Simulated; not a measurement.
Question: Bh3+, configuration [Rn] 5f13 6d3 7s1 7p1 (not the ground configuration). Calculated with a radial shooting solver on a logarithmic mesh with Libxc functionals: scalar-relativistic Kohn-Sham, PBE, spin-polarised, spherical densities, finite nucleus; open shells are filled with parallel spins first (spin-orbit coupling, left out, can overturn this in heavy ions); Fermi nuclear charge, rms radius 5.97 fm (estimated from 0.836 A^(1/3) + 0.57 fm). Some entries of the table are withheld. Estimate them.

| orbital | occ. | eigenvalue (eV) | <r^2> (bohr^2) | r(max) (bohr) |
|---|---|---|---|---|
| 1s up | 1 | -169907.2 | 0.0001649 | 0.005940 |
| 1s down | 1 | -169907.1 | 0.0001649 | 0.005940 |
| 2s up | 1 | -33860.44 | 0.002412 | 0.03748 |
| 2s down | 1 | -33860.31 | 0.002412 | 0.03748 |
| 2p up | 3 | -26254.42 | 0.002397 | 0.03389 |
| 2p down | 3 | -26254.30 | 0.002397 | 0.03389 |
| 3s up | 1 | -8984.130 | 0.01559 | 0.1077 |
| 3s down | 1 | -8983.859 | 0.01559 | 0.1077 |
| 3p up | 3 | -6939.432 | 0.01808 | 0.1147 |
| 3p down | 3 | -6939.137 | 0.01808 | 0.1147 |
| 3d up | 5 | -5572.592 | 0.01533 | 0.09467 |
| 3d down | 5 | -5572.311 | 0.01533 | 0.09467 |
| 4s up | 1 | -2524.411 | 0.06995 | 0.2386 |
| 4s down | 1 | -2524.163 | 0.06995 | 0.2386 |
| 4p up | 3 | -1861.200 | 0.08629 | 0.2632 |
| 4p down | 3 | -1860.986 | 0.08628 | 0.2632 |
| 4d up | 5 | -1340.388 | 0.09305 | 0.2657 |
| 4d down | 5 | -1340.140 | 0.09303 | 0.2657 |
| 4f up | 7 | -838.4749 | 0.08543 | 0.2250 |
| 4f down | 7 | -838.1529 | 0.08541 | 0.2251 |
| 5s up | 1 | -651.6213 | 0.2754 | 0.4789 |
| 5s down | 1 | -650.7760 | 0.2753 | 0.4788 |
| 5p up | 3 | -434.0521 | 0.3631 | 0.5428 |
| 5p down | 3 | -433.0966 | 0.3629 | 0.5427 |
| 5d up | 5 | -248.7157 | 0.4743 | 0.5995 |
| 5d down | 5 | -247.6877 | 0.4736 | 0.5994 |
| 6s up | 1 | -137.8737 | 1.206 | 0.9698 |
| 6s down | 1 | -136.2133 | 1.195 | 0.9681 |
| 6p up | 3 | -82.2391 | 1.863 | 1.173 |
| 6p down | 3 | -79.8527 | 1.834 | 1.167 |
| 5f up | 7 | -78.1853 | 0.7771 | (1) |
| 5f down | 6 | -76.8966 | 0.7677 | (2) |
| 6d up | 3 | -38.2022 | 3.583 | (3) |
| 7s up | 1 | -36.3353 | 6.086 | 2.164 |
| 6d down | 0 | -34.9849 | 3.538 | (4) |
| 7s down | 0 | -32.9377 | 6.118 | 2.168 |
| 7p up | 1 | -24.2350 | 9.941 | (5) |

Answer: 
(1) 5f up r(max) (bohr): 0.6821
(2) 5f down r(max) (bohr): 0.6815
(3) 6d up r(max) (bohr): 1.534
(4) 6d down r(max) (bohr): 1.516
(5) 7p up r(max) (bohr): 2.757

Timing: the run behind this took 0.6 s of wall time on one thread (processor not recorded).
